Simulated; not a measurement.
Results of a calculation; reference values are marked as such.
Md3.75+, 97.25 electrons, occupied as [Xe] 4f14 5d10 5f(up 6.5, down 6.5) 6p6 6s(up 0.25, down 0) (fractional occupations, a model configuration). Level of theory: scalar-relativistic Kohn-Sham, r2SCAN, spin-polarised, spherical densities, finite nucleus; meta-GGA in the generalised Kohn-Sham scheme; Fermi nuclear charge, rms radius 5.89 fm (estimated from 0.836 A^(1/3) + 0.57 fm) (a radial shooting solver on a logarithmic mesh with Libxc functionals).

Local quantities along the radius. ELF = 1/(1 + alpha^2) is the electron localisation function; alpha = (tau - tau_W)/tau_unif compares the Pauli kinetic energy density with that of the uniform gas (summed over spins); -r V(r) is the screened charge that the Kohn-Sham potential of spin up presents (atomic units). tau is taken from the large components.

r (bohr)     ELF    alpha  -r V(r)
0.0007734  1.000  0.01696    100.5
0.0008932  1.000  0.01834    100.4
0.001031   1.000  0.01997    100.3
0.001191   1.000  0.02195    100.2
0.001376   0.999  0.02435    100.0
0.001589   0.999  0.02731    99.86
0.00185    0.999  0.03124    99.66
0.002136   0.999  0.03600    99.44
0.002467   0.998  0.04213    99.19
0.002849   0.997  0.05019    98.91
0.00329    0.996  0.06099    98.59
0.0038     0.994  0.07576    98.22
0.004424   0.991  0.09781    97.77
0.005109   0.984   0.1280    97.30
0.0059     0.971   0.1724    96.76
0.006814   0.946   0.2387    96.15
0.00787    0.897   0.3388    95.47
0.009088   0.807   0.4886    94.68
0.01058    0.661   0.7167    93.70
0.01222    0.504   0.9927    92.64
0.01411    0.385    1.264    91.51
0.0163     0.336    1.405    90.31
0.01882    0.361    1.330    88.95
0.02191    0.460    1.083    87.34
0.02531    0.589   0.8361    85.70
0.02922    0.694   0.6639    83.86
0.03375    0.745   0.5846    81.81
0.03898    0.735   0.6012    79.56
0.04502    0.651   0.7319    77.11
0.05241    0.494    1.012    74.25
0.06052    0.370    1.305    71.37
0.0699     0.361    1.331    68.27
0.08072    0.474    1.054    65.19
0.09322    0.623   0.7773    61.87
0.1077     0.699   0.6567    58.32
0.1253     0.654   0.7269    54.35
0.1447     0.486    1.029    50.41
0.1672     0.332    1.418    46.38
0.1931     0.367    1.313    42.53
0.223      0.556   0.8938    38.77
0.2596     0.698   0.6576    34.76
0.2998     0.699   0.6555    31.01
0.3462     0.561   0.8842    27.41
0.3998     0.341    1.390    23.98
0.4617     0.292    1.555    20.86
0.5333     0.478    1.045    18.24
0.6208     0.645   0.7419    15.52
0.717      0.639   0.7519    13.07
0.828      0.540   0.9227    10.93
0.9562     0.434    1.143    9.180
1.104      0.392    1.245    7.821
1.275      0.417    1.183    6.797
1.485      0.453    1.099    5.985
1.715      0.437    1.134    5.395
1.98       0.347    1.373    4.892
2.287      0.202    1.988    4.506
2.641      0.076    3.487    4.207
3.05       0.018    7.486    4.098
3.551      0.002    21.21    3.973
4.101      0.000    72.08    3.871
4.736      0.000    311.4    3.804

On this mesh the ELF has minima near r = 0.016, 0.070, 0.17, 0.46, 1.1 bohr, which separate the shells, and maxima near 0.034 (0.75), 0.11 (0.70), 0.30 (0.70), 0.62 (0.64), 1.5 (0.45).

Run time: the run behind this needed 0.42 s on one thread of Arm Neoverse N1. The host was shared with other jobs.
